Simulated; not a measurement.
Cartesian coordinates in Å:
```
C 0.0731 1.0159 -1.2991
C -0.9351 -0.0416 -0.8739
B -0.7639 -0.7625 0.4886
Ge 0.9268 -0.5695 1.6675
H 1.0916 0.6196 -1.2909
H -0.1267 1.3903 -2.3058
H 0.0544 1.8723 -0.6205
H -0.9336 -0.8859 -1.5895
H -1.9658 0.3312 -0.9535
H -1.6434 -1.4934 0.8505
H 1.1091 0.8965 2.1157
H 2.1998 -0.9338 0.8738
H 0.9138 -1.4391 2.9372
```

Charge 0, multiplicity 1.

(1) List the PBE/def2-TZVPP orbital energies in eV (the Gaussian-basis code of the program). (Best estimate.)

Results:

(1) The calculation gave: Occupied: -10803.87, -1337.27, -1190.68, -1190.68, -1190.66, -268.79, -268.74, -177.39, -161.83, -113.28, -113.27, -113.23, -29.12, -29.11, -29.05, -29.03, -29.03, -18.93, -15.55, -13.69, -11.24, -10.96, -10.36, -9.12, -8.54, -8.08, -8.05, -7.51, -6.61. Lowest empty: -2.75, 0.03, 0.55, 0.99, 1.23, 1.36, 1.60, 1.72.
